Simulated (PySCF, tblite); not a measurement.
Isomers of C6H10N2Si. Computed with GFN2-xTB (tblite): harmonic, unscaled wavenumbers at the GFN2-xTB geometry, gas phase. Errors from tens to a few hundred cm⁻¹ against measured bands are possible. Modes of hydrogen on silicon can be 10 to 20 % off. One conformer each.

Electronic energies: PBE0/pcSseg-1 single points on the GFN2-xTB geometries (PySCF, gas phase).

| SMILES | electronic energy, lowest = 0 (kcal/mol) |
| --- | --- |
| C[Si@@H](C#N)N[C@@H]1[C@@H]2C[C@@H]21 | 14.2 |
| CC#CCNC[SiH2]C#N | 39.2 |
| C#C[Si@@]1(NC)C=CCN1 | 0.0 |
| CN(C)[C@@H]1C=C[Si@@H]1C#N | 28.7 |
| [H]/N=C(\C=C)C[SiH2]CC#N | 12.1 |
| c1cn([C@@H]2CC[SiH2]2)cn1 | 3.1 |

Q: How do GFN2-xTB zero-point energies change the relative energies?

A: 
```csv
SMILES,ZPE (kcal/mol),of it from modes above 1550 cm⁻¹,electronic (kcal/mol),"with ZPE, lowest = 0 (kcal/mol)",lowest mode (cm⁻¹),rings
C#C[Si@@]1(NC)C=CCN1,92.7,49.9,0.0,0.0,51,1
c1cn([C@@H]2CC[SiH2]2)cn1,92.7,41.6,3.1,3.2,34,2
[H]/N=C(\C=C)C[SiH2]CC#N,89.2,49.9,12.1,8.6,33,0
C[Si@@H](C#N)N[C@@H]1[C@@H]2C[C@@H]21,91.2,46.5,14.2,12.7,16,2
CN(C)[C@@H]1C=C[Si@@H]1C#N,91.3,46.9,28.7,27.3,50,1
CC#CCNC[SiH2]C#N,88.8,47.3,39.2,35.4,19,0
```

The zero-point energies span 3.9 kcal/mol, from `CC#CCNC[SiH2]C#N` to `c1cn([C@@H]2CC[SiH2]2)cn1`. The order is unchanged.

Q: And how do the electronic energies of GFN2-xTB itself compare?

A: `C#C[Si@@]1(NC)C=CCN1` 42.0; `c1cn([C@@H]2CC[SiH2]2)cn1` 0.0; `[H]/N=C(\C=C)C[SiH2]CC#N` 51.9; `C[Si@@H](C#N)N[C@@H]1[C@@H]2C[C@@H]21` 61.0; `CN(C)[C@@H]1C=C[Si@@H]1C#N` 70.4; `CC#CCNC[SiH2]C#N` 72.4 kcal/mol, lowest = 0. Against the energies above, taken from the same isomer `C#C[Si@@]1(NC)C=CCN1`, the largest difference is 45.1 kcal/mol.

Q: What do entropy and thermal enthalpy add at 298.15 K and 1 bar (rigid rotor, harmonic oscillator, one conformer each)?

A: 
| SMILES | point group | symmetry number | S (cal/(mol K)) | H − H(0) (kcal/mol) | ZPE + H − H(0) − TS (kcal/mol) |
| --- | --- | --- | --- | --- | --- |
| C#C[Si@@]1(NC)C=CCN1 | C1 | 1 | 105.1 | 7.81 | 69.2 |
| c1cn([C@@H]2CC[SiH2]2)cn1 | C1 | 1 | 94.6 | 6.21 | 70.7 |
| [H]/N=C(\C=C)C[SiH2]CC#N | Cs | 1 | 106.8 | 7.78 | 65.2 |
| CN(C)[C@@H]1C=C[Si@@H]1C#N | C1 | 1 | 102.2 | 7.44 | 68.3 |

Not tabulated: `C[Si@@H](C#N)N[C@@H]1[C@@H]2C[C@@H]21` (lowest mode only 16 cm⁻¹); `CC#CCNC[SiH2]C#N` (lowest mode only 19 cm⁻¹).

Wall times with 19 atoms in the input: PBE0/pcSseg-1 NMR shielding in PySCF (6 runs), 54 to 87 s each. They ran on one thread of Arm Neoverse N1 or Arm Neoverse V1. The hosts were shared with other jobs.
